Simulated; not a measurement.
PBE against CCSD(T) for InF. Each level is taken at its own relaxed geometries (where no basis is named, def2-TZVP with def2 ECPs; correlated levels with the program's default frozen cores; DFT functionals carry a dispersion term only where D3 is named).

The structure compared is the lowest at CCSD(T) among those that both levels reach and that pass the checks made (modes over 15 cm⁻¹, clear bonding, no singlet with degenerate open orbitals and, where defined, T1 under 0.022 for singlets or 0.03 for open shells and <S²> within 0.1 of the pure value). Its geometry at CCSD(T):

```xyz
2

In    -0.5310    -0.4322    -0.7207
F      0.5310     0.4322     0.7207
```
Charge 0, spin multiplicity 1.

| quantity | PBE | r2SCAN | r2SCANh | B3LYP (VWN5) | CAM-B3LYP | MP2 | CCSD(T) |
|---|---|---|---|---|---|---|---|
| mean F–In bond of the singlet (Å) | (withheld) | 1.993 | 1.987 | 2.011 | 1.993 | 1.990 | 1.988 |
| highest mode of the singlet (cm⁻¹) | (withheld) | 534 | 540 | 515 | 534 | 542 | 545 |

Q: Estimate the withheld PBE values from the levels shown.

A: 
- mean F–In bond of the singlet (Å), PBE: 2.020
- highest mode of the singlet (cm⁻¹), PBE: 504

PBE − CCSD(T): mean F–In bond of the singlet (Å) +0.032; highest mode of the singlet (cm⁻¹) -42.

Singlets are restricted at MP2, CCSD(T). Singlets are unrestricted at PBE, r2SCAN, r2SCANh, B3LYP (VWN5), CAM-B3LYP. CCSD(T) started from a stationary point reached with r2SCANh/def2-TZVP with def2 ECPs; MP2 started from a stationary point reached with r2SCANh/def2-TZVP with def2 ECPs. Multiplicity 3 is left out (unconverged or unlike at the two levels, or too high above the lowest end found). Multiplicity 5 is left out (unconverged or unlike at the two levels, or too high above the lowest end found). 

CCSD(T) is a level with limits of its own, so these are differences from it and not errors. Differences are taken before rounding.
Spin–orbit coupling is left out, which matters for heavy atoms.
CCSD(T): Frozen orbitals beyond the core potentials: 5.
Bonds are judged by distance (1.2 times the sum of covalent radii, 1.32 for bridging hydrogen, 1.5 where pieces are held stiffly; atoms across a flat four-ring of two O, N, S or halogen bridges, and doubly bridged s-block atoms, are not joined).
